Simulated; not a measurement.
CLiOS (charge +1), singlet: a pair in one relaxed arrangement.

in.yaml

```yaml
crystal:
  periodic: [false, false, false]
  atoms:
    - {symbol: Li, position_ang: [0.490392, -0.272335, -2.260403]}
    - {symbol: O, position_ang: [0.111081, -0.061362, -0.501399]}
    - {symbol: C, position_ang: [-0.138954, 0.077201, 0.641642]}
    - {symbol: S, position_ang: [-0.462518, 0.256497, 2.120160]}
basis:
  gaussian: {orbitals: "def2-TZVPPD.json"}
total_charge: 1
hamiltonian: {xc: pbe, dispersion: d4}
```

The basis file named in the input lies beside it (Basis Set Exchange, JSON).

Run by:

```bash
dft run in.yaml --threads 2 --pin off --events-out ev --progress --plain --max-ram 5222MiB
```

What the program printed:

```
Functional definition: PBE
  name "PBE"
  cite "Perdew, Burke & Ernzerhof, Phys. Rev. Lett. 77, 3865 (1996) doi:10.1103/PhysRevLett.77.3865"
  parent pbe
  parameter kappa = 0.804
  parameter beta = 0.06672455060314922
  exchange = pbe_x(kappa = kappa, mu = beta*pi^2/3)
  correlation = pbe_c(beta = beta)
832 factors; their error is unknown
mean field evaluation 1: about -14078.7109 eV, gradient 1.3e2 eV
mean field evaluation 2: about -13662.8060 eV, gradient 3.0e2 eV
mean field evaluation 4: about -14094.9720 eV, gradient 9.6e1 eV
mean field evaluation 8: about -14112.2394 eV, gradient 3.8e-1 eV
mean field evaluation 16: about -14112.2301 eV, gradient 5.3e-5 eV
mean field -14112.23006234 eV, -518.6148891780 hartree, gradient 5.5e-5 eV, S^2 0.000000; 0 other end points of the search recorded, 0 dependent functions left out
reference -14112.23010981 eV, -518.6148909223 hartree; 16, 16 occupied and 134, 134 virtual orbitals, 832 factors
Total energy: -14112.29321616 eV, -518.6172100382 hartree
```

The lines “mean field evaluation” count trial sets of orbitals through the whole run, from several starts and some on an approximate energy, so they need not fall steadily or lie above the final value.

Hardware: 2 CPU threads of an Arm Neoverse V2, shared host. Wall time about 1.7 s.
